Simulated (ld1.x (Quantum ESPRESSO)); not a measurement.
# Scattering properties, TM potential for aluminium

- Element: aluminium (Al)
- Generator: ld1.x (Quantum ESPRESSO) 7.5
- Type: norm-conserving Troullier–Martins (Kleinman–Bylander form)
- Functional: PBE
- Relativity: fully relativistic
- Frozen core: [He]
- Valence charge: 11
- Reference configuration: 2s2 2p6 3s2 3p0 (charge +1)
- Partial waves: 2p (bound): rc 0.70 bohr; 2s (bound): rc 0.85 bohr
- Local potential: the s channel
- Core correction: a·sin(br)/r model core, default radius (core density twice the valence density)

Open shells are filled in proportion to 2j + 1 (rel_dist='average').

Occupied shells without a wave of their own: 3s. They enter only through the test configuration that unscreens the potential, and ld1.x also counts them in the model core charge.

The phase is arctan(r·u′/u) with u = r·R(r), unwrapped; energies in Ry, scanned from -11 to 5 Ry. A pole is an energy at which the radial function vanishes at the test radius. The pseudo phase is shifted by a multiple of π to meet the all-electron one at the reference energy, and phase errors are pseudo minus all-electron; the curves can meet again beyond the range given. Levels narrower than the energy grid can be missing from the lists of poles.

Question: For each channel, where are the poles, and over which energies does the pseudopotential scatter like the atom?

Answer:

```csv
channel,radius (bohr),reference energy (Ry),"poles, all-electron","poles, pseudo",unbroken range about the reference energy with phases within 0.05 rad,phase error 1 Ry above the reference energy (rad)
s,0.95,-8.56,-5.21,-5.27,below 4.1,-0.001
p1/2,0.95,-5.75,-3.08,-3.11,the whole range,-0.001
p3/2,0.95,-5.72,-3.03,-3.06,the whole range,-0.001
```

ld1.x takes every shell without a wave as core, so the model core holds the 3s electrons as well and exchange and correlation see them twice. This cancels in the reference configuration, but the file is broken for other ones, and its errors say nothing about a proper core correction.

Phases in the p3/2 channel:

| E (Ry) | all-electron | pseudo |
| --- | --- | --- |
| -11.00 | 1.086 | 1.083 |
| -10.52 | 1.051 | 1.048 |
| -10.04 | 1.008 | 1.004 |
| -9.56 | 0.953 | 0.949 |
| -9.08 | 0.880 | 0.875 |
| -8.60 | 0.779 | 0.774 |
| -8.12 | 0.632 | 0.626 |
| -7.64 | 0.411 | 0.406 |
| -7.16 | 0.085 | 0.080 |
| -6.68 | -0.330 | -0.333 |
| -6.20 | -0.723 | -0.724 |
| -5.72 | -1.010 | -1.010 |
| -5.24 | -1.202 | -1.202 |
| -4.76 | -1.331 | -1.332 |
| -4.28 | -1.423 | -1.424 |
| -3.80 | -1.491 | -1.493 |
| -3.32 | -1.544 | -1.546 |
| -2.84 | -1.587 | -1.589 |
| -2.36 | -1.622 | -1.625 |
| -1.88 | -1.653 | -1.657 |
| -1.40 | -1.680 | -1.684 |
| -0.92 | -1.704 | -1.709 |
| -0.44 | -1.727 | -1.732 |
| 0.04 | -1.748 | -1.754 |
| 0.52 | -1.768 | -1.775 |
| 1.00 | -1.788 | -1.796 |
| 1.48 | -1.807 | -1.816 |
| 1.96 | -1.827 | -1.836 |
| 2.44 | -1.847 | -1.857 |
| 2.92 | -1.867 | -1.879 |
| 3.40 | -1.888 | -1.902 |
| 3.88 | -1.910 | -1.926 |
| 4.36 | -1.934 | -1.951 |
| 4.84 | -1.960 | -1.979 |

Run time: the calculation behind this took 1.6 s of wall time on one thread (processor not recorded).
